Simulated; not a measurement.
Energy profile

The step: C₂H₆Zn ([CH3][Zn][CH3]) + SiF₃ ([F][Si]([F])[F]) → SiHF₃ ([F][SiH]([F])[F]) + C₂H₅Zn ([CH2][Zn][CH3]); bonds formed: H1–Si5; bonds broken: H1–C2 (atoms numbered as in the saddle structure below).

H1  (0.681, -0.303, 1.137)
C2  (-0.165, -1.320, 0.487)
Zn3  (-0.923, -0.473, -1.071)
C4  (-1.667, 0.408, -2.625)
Si5  (1.669, 0.638, 2.050)
F6  (3.168, 0.124, 2.022)
F7  (1.215, 0.664, 3.567)
F8  (1.683, 2.140, 1.542)
H9  (0.599, -2.090, 0.364)
H10  (-0.804, -1.547, 1.342)
H11  (-2.705, 0.702, -2.447)
H12  (-1.100, 1.309, -2.872)
H13  (-1.649, -0.252, -3.495)
(Å)

Electronic energies by CCSD(T) at an estimated basis limit (MP2 extrapolated from triple and quadruple zeta, plus CCSD(T) − MP2 in triple zeta), on PBE0-D4/def2-TZVP structures; C$_{2}$H$_{6}$F$_{3}$SiZn, doublet; no counterpoise correction; spin–orbit coupling, which lowers free halogen atoms and radicals such as OH and SH, is left out. Basis: def2-TZVPP and def2-QZVPP; cores frozen in the correlated methods; orbitals are unrestricted. The 3s and 3p shells of Cu and Zn are frozen; filled d shells are correlated. Extrapolation: Hartree–Fock as exp(−7.88 √X), correlation as X^−2.97.

Q: Give the profile in kcal/mol, counted from the separated reactants. (To be estimated.)

A: Computed:
```json
{"point": "separated: C$_{2}$H$_{6}$Zn (linked as [CH3][Zn][CH3]; H1, C2, Zn3, C4, H9, H10, H11, H12, H13; singlet) + SiF$_{3}$ (linked as [F][Si]([F])[F]; Si5, F6, F7, F8; doublet)", "kcal/mol": "0.00"}
{"point": "start structure", "kcal/mol": "-2.03"}
{"point": "saddle", "kcal/mol": "12.81"}
{"point": "end structure", "kcal/mol": "-1.62"}
{"point": "separated: SiHF$_{3}$ (linked as [F][SiH]([F])[F]; H1, Si5, F6, F7, F8; singlet) + C$_{2}$H$_{5}$Zn (linked as [CH2][Zn][CH3]; C2, Zn3, C4, H9, H10, H11, H12, H13; doublet)", "kcal/mol": "1.08"}
```

T1 diagnostic: at most 0.015. ⟨S²⟩ of the unrestricted Hartree–Fock references: 0.75 to 0.78 (a pure state has 0.75).

Radical steps of this kind take place in plasma deposition and etching.

For scale, one of the runs: CCSD(T)/def2-TZVPP, 345 basis functions, launched by `dft run in.yaml --threads 4 --pin off --events-out ev --progress --plain --max-ram 66560MiB --backend cuda --devices 0, --max-vram 37GiB`. Time: 56 s of wall clock on 4 CPU threads of an AMD EPYC 7R13 and a share of one NVIDIA H100; the host was shared. Peak host memory: 0.93 GiB.
